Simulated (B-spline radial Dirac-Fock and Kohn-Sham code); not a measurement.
**Ionisation of each subshell: Lr⁷⁶⁺**

System: the Lr⁷⁶⁺ ion, configuration [Ar] 3d9; nuclear rms radius 5.9465 fm (A = 266).

Model: ΔSCF Dirac-Fock with Breit, self-energy and vacuum polarisation, finite nucleus, configuration average. Program: an atomic code on a B-spline grid. Electron correlation is not included. Energies are counted from the vacuum level.

All terms are in eV, carry their sign (relaxation lowers the binding energy) and add up to the binding energy; ⟨r⟩ is the mean radius of the orbital in the initial state.

```tsv
subshell	−ε (Koopmans)	relaxation	Breit	QED	binding energy	⟨r⟩ (bohr)
1s	159904.4	-62.50	-712.83	-386.56	158742.5	0.011
2s	35893.8	-20.94	-95.93	-69.92	35707.0	0.047
2p1/2	34952.9	-26.55	-158.61	-10.41	34757.3	0.037
2p3/2	28066.8	-19.35	-76.09	-10.49	27960.9	0.049
3s	13204.9	-3.26	-22.80	-17.28	13161.6	0.121
3p1/2	12791.6	-4.18	-36.81	-3.34	12747.2	0.112
3p3/2	11053.8	-2.73	-17.21	-3.42	11030.5	0.131
3d	10267.1	-3.78	-13.21	0.19	10250.4	0.118
```

For the deepest level, K (1s), the Breit terms make up -0.449 % of the binding energy, QED -0.244 % and orbital relaxation -0.039 %.

Going to the tabulated ground configuration of the next ion removes an electron from M4,5 (3d), computed at 10250.4 eV. NIST lists 10110 ± 110 eV as the ionisation energy of this species (theoretical), -140.36 eV from the computed value. Where a p, d or f shell is open in either ion the computed value averages over both j values and all terms, while the table refers to the lowest levels; that difference holds spin-orbit splitting (largest in heavy or highly charged ions), term energies where several electrons share open shells, and correlation, and it can reach 10 % or more.
